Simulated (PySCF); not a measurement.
# [Pr(Cp)]2+ at several levels of theory

Computed with PySCF 2.14.0 (density fitting, no spin-orbit coupling) at the geometry relaxed with PBE0:

```xyz
11
[Pr(Cp)]2+ (singlet in the valence; each metal's 4f electrons, 2 of them, lie in its core potential, out of spins and levels)
Pr    0.0000    0.0000   -0.7067
C     1.2096    0.0000    1.6101
C     0.3738    1.1504    1.6101
C    -0.9786    0.7110    1.6101
C    -0.9786   -0.7110    1.6101
C     0.3738   -1.1504    1.6101
H     2.3035    0.0000    1.6630
H     0.7118    2.1908    1.6630
H    -1.8636    1.3540    1.6630
H    -1.8636   -1.3540    1.6630
H     0.7118   -2.1908    1.6630
```

```csv
level,basis,state,HOMO (eV),gap (eV),charge on Pr1 (e),population of f-type functions on Pr1 (polarisation alone where 4f lies in the core),dipole about the centre of mass (D),largest force component (eV/Å)
PBE0,"Pr lcecp-1-SVP with ECP48, C def2-SVP, H def2-SVP",singlet,-16.89,4.73,1.56,0.04,3.52,0.00
HF,the same,singlet,-18.56,9.77,1.74,0.04,4.58,1.17
B3LYP,the same,singlet,-16.61,4.20,1.49,0.04,3.43,0.58
```

In the lcecp rows the 4f levels are missing from HOMO and gap, and the state counts the valence alone.

Charges are Mulliken's, which hang on the basis. The relaxation used the grid (50, 194), these runs (75, 302) or, all-electron (x2c bases, spin-free X2C Hamiltonian), (99, 590).

Q: What does PBE0 with Pr lcecp-1-TZVP with ECP48, C def2-TZVP, H def2-TZVP give here?

A: state singlet, HOMO (eV) -16.72, gap (eV) 4.70, charge on Pr1 (e) 1.71, population of f-type functions on Pr1 (polarisation alone where 4f lies in the core) 0.04, dipole about the centre of mass (D) 3.37, largest force component (eV/Å) 0.35. Time: 29 s on 2 threads of Arm Neoverse V1, on a shared host, from free ions and atoms.

In the first row's basis the gap widens with exact exchange: 4.2 to 4.7 eV for B3LYP, PBE0 (a fixed share); 9.8 eV for Hartree–Fock (rising or full at long range).

An lcecp potential fixes the number of 4f electrons, so in runs with it no electron can move into or out of that shell.
